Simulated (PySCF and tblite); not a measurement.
2-fluorophenol, C₆H₅FO, numbered as in [OH:1][c:2]1[cH:3][cH:4][cH:5][cH:6][c:7]1[F:8].

Level: B3LYP-D3(BJ)/def2-SVP (IEF-PCM, cyclohexane)//GFN2-xTB, thermal terms from GFN2-xTB, symmetry numbers and mirror pairs counted. Conformers within 3 kcal/mol (GFN2-xTB free energy) were kept, 4 at most. Couplings: B3LYP/6-31G* with pcJ-1 on H, F (gas phase; spin-dipole term only for pairs with B, N, F, Si or P). Couplings are for ¹⁹F, ¹H. H–H couplings come out 0.1 to 0.9 Hz lower than with pcJ-1 on all atoms. Codes: tblite and PySCF.

Torsions listed: H1–O1–C2–C3.

| conformer | shape | weight % |
| --- | --- | --- |
| 1 | 180° | 97.9 |
| 2 | 0° | 2.1 |

**Question.** Give the couplings in each conformer and the averages at 298.15 K (pairs that fast motion interchanges averaged).

**Answer.** 
| coupling | pairs | 1 | 2 | average (Hz) |
| --- | --- | --- | --- | --- |
| ³J(H6,F8) | 1 | 11.5 | 11.8 | 11.5 |
| ³J(H3,H4) | 1 | 9.3 | 8.9 | 9.2 |
| ³J(H4,H5) | 1 | 8.5 | 8.5 | 8.5 |
| ³J(H5,H6) | 1 | 9.3 | 9.2 | 9.3 |

Computed couplings to fluorine can be off by tens of per cent at such levels.


Conformer gaps in def2-SVP on xTB geometries can be 2 kcal/mol too large for S=O, P=O and other polar bonds.

The calculation behind this (13 atoms in its input) took 2.4 min (wall time) on one thread of Arm Neoverse V1. The host was shared with other jobs.
